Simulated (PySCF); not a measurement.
Spin states and ions at one geometry of Tl(CH3)2(OH)

PySCF 2.14.0, RKS PBE, Tl def2-SVP with ECP60, C def2-SVP, H def2-SVP, O def2-SVP; non-relativistic Hamiltonian with scalar-relativistic core potentials where named; density fitting; no spin-orbit coupling; singlets restricted, open shells unrestricted. The geometry is relaxed for charge 0, singlet, vacuum:

```xyz
11

Tl    0.0261    0.1030    0.0469
C     2.1604   -0.5015    0.0566
H     2.4827   -0.6099   -0.9963
H     2.7609    0.2805    0.5566
H     2.2552   -1.4661    0.5876
C    -1.5028    1.6923   -0.0070
H    -1.9244    1.6989   -1.0293
H    -2.2832    1.3999    0.7184
H    -1.0740    2.6793    0.2416
O    -1.2434   -1.6364    0.1107
H    -0.6853   -2.4384    0.1044
```

Energies count from the relaxed state; an electron taken off or put on is at rest in vacuum. Charges and spins are Mulliken's.

```csv
state,energy (eV),spin squared,charge on Tl1 (e),spin on Tl1 (e),dipole about the centre of mass (D)
"charge 0, singlet, vacuum",0.00,0.00,0.33,0.00,2.78
"charge 0, triplet, vacuum",4.35,2.01,0.15,0.49,2.32
"charge +1, doublet, vacuum",8.79,0.75,0.53,0.06,2.12
```

**Question.** What does the state charge -1, doublet, vacuum give?

**Answer.** energy (eV) 0.95, spin squared 0.75, charge on Tl1 (e) -0.39, spin on Tl1 (e) 0.98, dipole about the centre of mass (D) 2.39.

With an electron taken off (doublet) the charges change, summed by element, by Tl +0.21 e, C +0.11 e, H +0.47 e, O +0.22 e. The vertical ionisation energy is 8.79 eV, against −ε(HOMO) = 5.31 eV of the relaxed state. The level lies 3.5 eV too high, as is usual for semilocal functionals and global hybrids, which keep a self-interaction error.

With an electron put on (doublet) the charges change, summed by element, by Tl -0.72 e, C +0.07 e, H -0.30 e, O -0.05 e. The vertical electron affinity is -0.95 eV, against −ε(LUMO) = 1.36 eV of the relaxed state. The basis has no diffuse functions, which an added electron needs. The added electron's level lies above zero.

Open shells may have lower solutions than those found. Hard to converge, so the more doubtful: charge 0, triplet, vacuum; charge +1, doublet, vacuum.

No frequency check is given that shows the relaxed geometry to be a minimum.

Run times: 5 timed runs behind this (inputs of 11 atoms) took 5.9 s to 2.6 min of wall time each (median 60 s), on 2 threads of Arm Neoverse V1. The hosts were shared, so the times are rough.
